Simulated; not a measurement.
`C[B]([SiH3])[SnH3]` + `CNCF` → `CB(F)[SiH3]` + `CN[CH2][SnH3]`  (formal exchange of groups at a B–Sn bond)

Isolated molecules relaxed with PBE0-D4/def2-TZVP; ΔE leaves out vibrations. CBS: MP2 limit from def2 TZ/QZ plus the TZ coupled-cluster correction, frozen cores. def2 core potentials past Kr. For Sn outer-core shells are correlated without core-valence functions, which leaves a few kJ/mol of doubt a bond. Each species was taken in one conformer, which may not be the lowest.

```tsv
level	ΔE (kcal/mol)
CCSD(T)/def2-TZVPP	-38.6
HF/def2-QZVPP	-38.8
HF/CBS(def2)	-38.9
CCSD/CBS(def2)	-38.4
```

Problem. What does CCSD(T)/CBS give? (Estimate.)

Solution. The calculation gave: -38.4 kcal/mol. The listed levels differ from it by -0.2, -0.4, -0.5, 0.0 kcal/mol.

Largest T1 diagnostic among the species: 0.014.

CCSD(T)/CBS has its own doubt, a few kJ/mol and more with outer-core shells, so smaller differences from it don't rank the levels.

Wall-clock times of runs on species here: CCSD(T)/def2-TZVPP single point (4 runs), 72 s to 5.5 min each. They ran on 2 to 4 threads of AMD EPYC 7B13 or Arm Neoverse V1 (where recorded). Some shared hosts; development build.
